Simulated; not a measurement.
The numbers below are computed, except where a source is named.
All-electron atom: Ac80+ in [He] 2s2 2p5 (the NIST ground configuration).

Code: a radial shooting solver on a logarithmic mesh with Libxc functionals. Model: Dirac Kohn-Sham, LB94 model potential, spin-unpolarised, spherical densities, finite nucleus; open shells fill j = l - 1/2 first; Fermi nuclear charge, rms radius 5.6697 fm.

Energy parts (eV):
part                   energy
kinetic             556543.08
electron-nucleus  -1010086.56
Hartree              23792.72
(The LB94 potential has no energy functional, so no total or exchange-correlation energy is given.)

Orbitals (lengths in bohr, moments of r in powers of bohr):
| orbital | occ. | eigenvalue (eV) | <r> | small-component weight |
|---|---|---|---|---|
| 1s1/2 | 2 | -115783.7 | 0.01430 | 1.18e-01 |
| 2s1/2 | 2 | -27825.55 | 0.05838 | 2.85e-02 |
| 2p1/2 | 2 | -27292.43 | 0.04728 | 2.86e-02 |
| 2p3/2 | 3 | -23879.50 | 0.05669 | 2.47e-02 |
| 3s1/2 | 0 | -11649.21 | 0.1405 | 1.17e-02 |
| 3p1/2 | 0 | -11478.66 | 0.1303 | 1.17e-02 |
| 3p3/2 | 0 | -10504.80 | 0.1439 | 1.06e-02 |

The highest occupied level is 2p3/2 at -23879 eV. Summed over all electrons, <r^2> = 0.02609 bohr^2, which gives a Langevin (diamagnetic) susceptibility term of -0.0207 x 10^-6 cm^3/mol. The electron density at the nucleus is 4.653e+06 e/bohr^3. The density falls to 0.001 e/bohr^3 at r = 0.26 bohr.

Time and hardware: the calculation behind this took 0.04 s of wall time on one thread (processor not recorded).
